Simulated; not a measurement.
All-electron atom: Ts0.7+ in [Rn] 5f14 6d10 7s2 7p(up 3, down 1.3) (fractional occupations, a model configuration). Calculated with a radial shooting solver on a logarithmic mesh with Libxc functionals: scalar-relativistic Kohn-Sham, r2SCAN, spin-polarised, spherical densities, finite nucleus; meta-GGA in the generalised Kohn-Sham scheme; Fermi nuclear charge, rms radius 6.13 fm (estimated from 0.836 A^(1/3) + 0.57 fm).

Radial electron density D(r) = 4 pi r^2 rho(r):

```
   r/bohr * D(r) (the largest magnitude, 249, reaches the edge; | marks zero)
  0.00177 |                              *
 0.002438 |                                    *
 0.003331 |                                        *
 0.004587 |                                         *
 0.006266 |                                       *
 0.008629 |                                   *
  0.01179 |                                  *
   0.0161 |                                       *
  0.02218 |                                                  *
   0.0303 |                                                      *
  0.04173 |                                              *
    0.057 |                                           *
   0.0785 |                                                      *
   0.1072 |                                               *
   0.1465 |                                     *
   0.2018 |                                           *
   0.2756 |                            *
   0.3796 |                 *
   0.5186 |                 *
   0.7142 |         *
   0.9757 |     *
    1.333 |  *
    1.836 | *
    2.508 |*
    3.453 *
    4.718 *
    6.497 *
    8.876 *
```

D(r) has 5 maxima, at r = 0.00448, 0.0286, 0.0850, 0.199, 0.453 bohr, and minima at 0.0111, 0.0514, 0.144, 0.371 bohr, inside which lie 1.76, 10.41, 30.24, 62.67 electrons.

Cost: the calculation behind this took 0.33 s on one thread of AMD EPYC 7R43. The host was shared with other jobs, which can slow a run.
